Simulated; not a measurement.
The numbers below are computed, except where a source is named.
Ca, 20 electrons, occupied as [Ar] 4s1.75 3d0.25 (fractional occupations, a model configuration).

Level of theory: scalar-relativistic Kohn-Sham, PBE, spin-polarised, spherical densities, point nucleus; open shells are filled with parallel spins first (a radial shooting solver on a logarithmic mesh with Libxc functionals).

Energy parts (hartree):
total: -680.30805
kinetic: 684.92922
electron-nucleus: -1616.28444
Hartree: 287.05930
exchange-correlation: -36.01214

Orbitals (lengths in bohr, moments of r in powers of bohr; r(90%) holds 90 % of the orbital's charge):
orbital  occ.  eigenvalue (hartree)  r(90%)   <1/r>     <r^2>
1s up       1             -145.1086   0.137   19.74  0.007943
1s down     1             -145.1085   0.137   19.74  0.007943
2s up       1             -15.19282   0.567   4.047    0.1572
2s down     1             -15.19153   0.567   4.047    0.1572
2p up       3             -12.26682   0.541   3.949    0.1330
2p down     3             -12.26579   0.541   3.950    0.1329
3s up       1              -1.70216    1.74   1.206     1.551
3s down     1              -1.69637    1.74   1.206     1.550
3p up       3              -1.00289    1.98   1.072     1.927
3p down     3              -0.99680    1.97   1.073     1.924
4s up       1              -0.13570    6.12  0.3152     19.13
4s down  0.75              -0.12654    6.19  0.3136     19.47
3d up    0.25              -0.05701    4.91  0.5840     9.716
3d down     0              -0.04929    4.95  0.5857     9.849

The highest occupied level is 3d up at -1.551 eV. Summed over all electrons, <r^2> = 51.94 bohr^2, which gives a Langevin (diamagnetic) susceptibility term of -41.1 x 10^-6 cm^3/mol. Spin moment in Bohr magnetons: 0.5.

Timing: the calculation behind this took 0.23 s on one thread (processor not recorded).
